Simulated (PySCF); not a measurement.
Si(CF3)(F)3 (CF6Si), SMILES FC(F)(F)[Si](F)(F)F. Atoms are numbered in the order given.

```xyz
8

F      1.0865     0.6273     1.5590
C      0.0000     0.0000     1.0786
F     -1.0865     0.6273     1.5590
F      0.0000    -1.2546     1.5590
Si     0.0000     0.0000    -0.8321
F      0.0000     1.5044    -1.3673
F      1.3029    -0.7522    -1.3673
F     -1.3029    -0.7522    -1.3673
```

The structure is a stationary point at B3LYP-D3(BJ)/def2-SVP.

Level of theory: PBE/def2-TZVP run with PySCF.

ESP charges are fitted to the potential on shells at 1.4 to 2.0 van der Waals radii. Atomic charges (e):

| atom | Mulliken | Löwdin | meta-Löwdin | ESP fit | IAO |
|---|---|---|---|---|---|
| F1 | -0.12 | 0.22 | -0.24 | -0.09 | -0.25 |
| C2 | 0.28 | -0.80 | 0.49 | 0.16 | 0.48 |
| F3 | -0.12 | 0.22 | -0.24 | -0.09 | -0.25 |
| F4 | -0.12 | 0.22 | -0.24 | -0.09 | -0.25 |
| Si5 | 0.79 | -0.09 | 1.58 | 0.66 | 1.74 |
| F6 | -0.24 | 0.07 | -0.45 | -0.19 | -0.49 |
| F7 | -0.24 | 0.07 | -0.45 | -0.19 | -0.49 |
| F8 | -0.24 | 0.07 | -0.45 | -0.19 | -0.49 |

**Question.** Give the Mayer and Wiberg (Löwdin basis) orders of the bonds. (The exact figures need the calculation; the answer reports its results.)

**Answer.** 
```
bond    Mayer  Wiberg
------  -----  ------
F1–C2    1.15    1.80
C2–F3    1.15    1.80
C2–F4    1.15    1.80
C2–Si5   0.91    0.92
Si5–F6   1.21    1.78
Si5–F7   1.21    1.78
Si5–F8   1.21    1.78
```
